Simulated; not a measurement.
Gas-phase electronic energies from the program, PBE0-D4/def2-TZVP geometries. CCSD(T)/CBS adds triple-zeta CCSD(T) − MP2 to the extrapolated MP2 energy (def2 sets, frozen cores). DFT in def2-TZVPP. B3LYP here is the variant with VWN-RPA as its local correlation; programs differ in this. For Se outer-core shells are correlated without core-valence functions, which leaves a few kJ/mol of doubt a bond. Scalar relativity is left out up to krypton. One conformer a species, not always the lowest.

Consider the redistribution: `CC([SeH])=C=N` + `[CH3][Al]([OH])[SiH3]` → `[CH3][Al]([OH])[SeH]` + `CC([SiH3])=C=N`.

CCSD(T)/CBS gives -177.8 kJ/mol.

(1) Another level gave -170.8 kJ/mol. Which?
A. PBE0/def2-TZVPP
B. HF/def2-TZVPP
C. r2SCAN-D4/def2-TZVPP
D. B3LYP-D4/def2-TZVPP

Largest T1 diagnostic among the species: 0.014.

Results:

(1) D. B3LYP-D4 -170.8, r2SCAN-D4 -175.5, PBE0 -166.1, HF/def2-TZVPP -191.6 kJ/mol.

From PBE to PBE0 (25 % exact exchange), in def2-TZVPP and without D4, ΔE moves by −10.5 kJ/mol. In def2-TZVPP, CCSD(T) changes the Hartree–Fock value by +20.6 kJ/mol (the triples alone add +2.4 kJ/mol) and MP2 changes it by +10.0 kJ/mol.

CCSD(T)/CBS has its own doubt, a few kJ/mol and more with outer-core shells, so smaller differences from it don't rank the levels.

Wall-clock times of runs on species here (9 to 12 atoms): PBE0-D4/def2-TZVPP single point (4 runs), 1.2 to 3.2 s each; PBE0-D4/def2-TZVP vibrational analysis (3 runs), 71 s to 2.7 min each. They ran on 2 to 4 threads of various Arm Neoverse and Intel Xeon processors (where recorded). Some hosts were shared, so the times are rough. The program was a development build.
